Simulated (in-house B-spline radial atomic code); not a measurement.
How numerical settings move a run on the flerovium ion Fl²⁺, [Rn] 5f14 6d10 7s2. Computed with a B-spline radial code for spherical atoms: Dirac-Hartree-Fock, average of configuration, Fermi nucleus of rms radius 6.10357 fm.

Command:
```bash
python run_scf.py task.json out
```
Settings of the sound reference run:
```
Z                114
electrons        112
configuration    [Rn] 5f14 6d10 7s2
hamiltonian      dirac
method           hf
spin_polarised   False
nucleus          fermi
rms_radius       6.103573
mass_number      290
atomic_mass      290.1919
speed_of_light   137.036
knot_spacing     0.22
spline_order     8
gauss_points     12
box_radius       22.22
max_iterations   70
damping          0.5
damped_steps     3
diis_vectors     10
tolerance        1e-08
start            Thomas-Fermi
```

Run time, properties included: 3 s on 1 thread of Arm Neoverse N1, on a shared host.

It converges in 10 iterations to -49715.161561 hartree, with 7s1/2 at -34.2573 eV. The other runs change the listed settings, some to values that make no sense; their results aren't properties of the atom or ion. Radii are in bohr (the nuclear one in fm), a minus after a letter asks for a j subshell, and «unchanged» means within 1e-8 hartree. The run stops when the residual is below 10 × tolerance × max(1, Z/10), or a noise floor if that is larger, and the energy moves by less than 1e-8 × √|E| hartree; so very loose and very tight tolerances often act alike.

| changed settings | outcome |
| --- | --- |
| electrons = 115, configuration = [Rn] 5f14 6d10 7s2 8s3, max_iterations = 60 | stopped with error: shell 8s holds at most 2 electrons |
| start = bare nucleus | converged in 13 iterations, energy unchanged, 7s1/2 level +9.0e-06 eV |
| max_iterations = 8 | not converged after 8 iterations, last residual 1.4e-05, last energy +4.00e-09 hartree from the reference |
| knot_spacing = 1 | converged in 11 iterations, energy +2.01e+03 hartree from the reference, 7s1/2 level +1.4e+01 eV (the program warns: 7s1/2 reaches the box edge; 2s1/2 reaches the box edge) |
| spline_order = 10, max_iterations = 100, damped_steps = 8, start = bare nucleus | converged in 16 iterations, energy +1.43e-05 hartree from the reference, 7s1/2 level +5.4e-06 eV |
| knot_spacing = 0.55 | converged in 11 iterations, energy +1.58e+01 hartree from the reference, 7s1/2 level +1.2e+00 eV (the program warns: 7s1/2 reaches the box edge; 5s1/2 reaches the box edge) |
| electrons = 113, configuration = [Rn] 5f14 6d10 7s3, max_iterations = 50 | stopped with error: shell 7s holds at most 2 electrons |
| knot_spacing = 0.75 | converged in 10 iterations, energy +3.76e+02 hartree from the reference, 7s1/2 level +9.1e+00 eV (the program warns: 7s1/2 reaches the box edge; 3s1/2 reaches the box edge) |
| knot_spacing = 0.75, gauss_points = 8, max_iterations = 50, damped_steps = 8 | converged in 14 iterations, energy +3.76e+02 hartree from the reference, 7s1/2 level +9.1e+00 eV (the program warns: 7s1/2 reaches the box edge; 3s1/2 reaches the box edge) |
| max_iterations = 5 | not converged after 5 iterations, last residual 1.1e-02, last energy +8.52e-04 hartree from the reference |
| knot_spacing = 0.4 | converged in 10 iterations, energy +1.33e-01 hartree from the reference, 7s1/2 level +9.7e-03 eV |
| max_iterations = 2 | not converged after 2 iterations, last residual 3.5e-01, last energy +6.25e-01 hartree from the reference |
| knot_spacing = 0.15 | converged in 10 iterations, energy -1.26e-06 hartree from the reference |
| knot_spacing = 2 | converged in 10 iterations, energy +1.21e+04 hartree from the reference, 7s1/2 level +2.4e+01 eV (the program warns: 7s1/2 reaches the box edge; 1s1/2 reaches the box edge) |

Q: What happens with max_iterations = 3?

A: Not converged after 3 iterations, last residual 1.4e-01, last energy +7.65e-02 hartree from the reference.

Q: What happens with knot_spacing = 0.1?

A: Converged in 10 iterations, energy +1.48e-06 hartree from the reference, 7s1/2 level -3.1e-07 eV.

Q: What happens with max_iterations = 12?

A: Converged in 10 iterations, energy unchanged.

Q: What happens with knot_spacing = 1.4?

A: Converged in 10 iterations, energy +2.53e+03 hartree from the reference, 7s1/2 level +1.3e+01 eV (the program warns: 7s1/2 reaches the box edge; 2s1/2 reaches the box edge).
